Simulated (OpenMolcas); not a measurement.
Pa3+: moving or changing the point charges

Pa3+ among 6 point charges of -0.5 e arranged as a tetragonal octahedron (D4h), 2.61 Å from the ion, with the axial distance 3.106 Å.
```
   2.6100    0.0000    0.0000  -0.50
   0.0000    2.6100    0.0000  -0.50
  -2.6100    0.0000    0.0000  -0.50
   0.0000   -2.6100    0.0000  -0.50
   0.0000    0.0000    3.1059  -0.50
   0.0000    0.0000   -3.1059  -0.50
```

```yaml
Program: OpenMolcas 26.06
Method: CASSCF
Basis: ANO-RCC-VDZP [8s7p5d3f1g]
Scalar_Hamiltonian: DKH2, point nucleus
Active_space: 2 electrons in 7 orbitals (5f)
State_averaging: 2S+1 = 3 even, 21 roots; 2S+1 = 1 even, 28 roots kept (CI in the orbitals of an earlier block)
Spin-orbit_coupling: state interaction with AMFI integrals over the reference wave functions
```

Runs around this geometry, states (labels of D4, the rotations of D4h). Energies in cm-1 above the lowest state or level, χT in cm3 K/mol.

```csv
R (Å),q (e),Ground state,First state of that spin,First gap with spin-orbit (degeneracies),Width of lowest J,χT at 300 K
2.61,-0.25,3A2,3E 28.2,"41.8 (1, 2)",339,1.654
2.61,-0.5,3A2,3E 52.9,"79.5 (1, 2)",678,1.580
2.88,-0.5,3A2,3E 38.3,"54.1 (1, 2)",493,1.631
3.13,-0.5,3A2,3E 29.0,"39.5 (1, 2)",378,1.656
```

Taking the width of the lowest J multiplet as R^-n, n = -ln(378 / 678) / ln(3.13 / 2.61) = 3.2 between the shortest and longest distance.

Scaling the charges by -0.25 / -0.5 = 0.50 scales the width of the lowest J multiplet by 339 / 678 = 0.50; with fixed orbitals a first-order splitting would follow the charge.

This is an electrostatic model: the charges have no orbitals. No measured value stands beside these numbers.

Cost: 4 timed runs behind this needed 7.7 to 9.9 s of wall time each, on one thread of Arm Neoverse V1 or Arm Neoverse V2 (where recorded). Launch command: `OMP_NUM_THREADS=1 MOLCAS_MEM=2252 MOLCAS_PROJECT=a pymolcas a.inp > a.log`. Some hosts were shared with other jobs, which can slow a run.
